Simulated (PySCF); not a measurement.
Species: C6H8NP.
Z-matrix (Å and degrees, PBE0-D3(BJ)/def2-TZVP geometry), rows numbered from 1:
```
C 
C   1  1.4972
C   2  1.4009  1  119.45
N   3  1.3134  2  126.07  1   178.20
P   4  1.6359  3  124.74  2     0.51
C   5  1.7334  4  104.34  3     0.21
C   6  1.5000  5  119.69  4   179.07
C   2  1.3877  1  120.76  3   179.07
H   1  1.0910  2  111.38  3   158.59
H   1  1.0946  2  110.93  3   -81.62
H   1  1.0916  2  111.29  3    37.64
H   3  1.0927  2  117.53  1    -1.76
H   7  1.0920  6  111.56  5     5.92
H   7  1.0934  6  111.13  5   126.48
H   7  1.0940  6  110.91  5  -114.09
H   8  1.0903  2  117.31  1     1.47
```

Definitions: NICS(0) = −σiso at the ring centroid; NICS(1) = −σiso and NICS(1)zz = −σzz at ±1 Å along the ring normal z. Level: GIAO B97-2/pcSseg-2 (PySCF, non-relativistic, gas phase) on the PBE0-D3(BJ)/def2-TZVP geometry, one conformer.

Ring bond lengths (Å): C2–C3 1.401, C3–N4 1.313, N4–P5 1.636, P5–C6 1.733, C6–C8 1.391, C8–C2 1.388.

Q: What do the NICS probes read (ppm)?

A: 
```tsv
ring	type	NICS(0)	NICS(1), two faces	NICS(1)zz, two faces	rms pucker (Å)	centre to ring atoms, mean (Å)
C2–C3–N4–P5–C6–C8	6-membered ring with N and P; formal bonds all aromatic	-5.9	-9.0 / -9.0	-24.9 / -24.7	0.00	1.47
```

Q: What can be read from them?

A: 
- C2–C3–N4–P5–C6–C8: mean NICS(1)zz -24.8 ppm, shielded.

Q: What are the shieldings of the ring atoms and their hydrogens in the same run (means over atoms taken as equivalent)?

A: 
```
atoms                          environment  σ isotropic (ppm)
   C2          substituted aromatic carbon               48.4
   C3  aromatic CH next to a ring nitrogen               21.1
   N4               pyridine-type nitrogen             -143.8
   P5         phosphorus bonded to C and N               40.8
   C6          substituted aromatic carbon                1.0
   C8                   aromatic CH carbon               38.6
  H12                    aromatic hydrogen              22.02
  H16                    aromatic hydrogen              23.76
```

Q: How do the values depend on the level or the medium?

A: 
| level | NICS(0), C2–C3–N4–P5–C6–C8 | mean NICS(1)zz, C2–C3–N4–P5–C6–C8 |
| --- | --- | --- |
| B97-2/pcSseg-2, gas | -5.9 | -24.8 |
| KT3/pcSseg-2, gas | -5.9 | -24.0 |
| PBE0/pcSseg-2, gas | -5.8 | -24.9 |
| wB97X-D/pcSseg-2, gas | -5.7 | -25.1 |
| WP04/pcSseg-2, IEF-PCM chloroform | -6.3 | -24.4 |
| wB97X-D/pcSseg-2, IEF-PCM chloroform | -5.6 | -25.0 |

The geometry is the same throughout; the continuum's cavity takes Bondi-type radii × 1.2.

Wall times with 16 atoms in the input: B97-2/pcSseg-2 NMR shielding, 2.5 min; WP04/pcSseg-2 NMR shielding, 2.6 min; PBE0/pcSseg-2 NMR shielding, 2.9 min; KT3/pcSseg-2 NMR shielding, 3.3 min; wB97X-D/pcSseg-2 NMR shielding (2 runs), 3.6 to 3.7 min each. They ran on 2 threads of Intel Xeon at 2.5 GHz. This isn't a like-for-like benchmark. The hosts were shared with other jobs, which can slow a run.
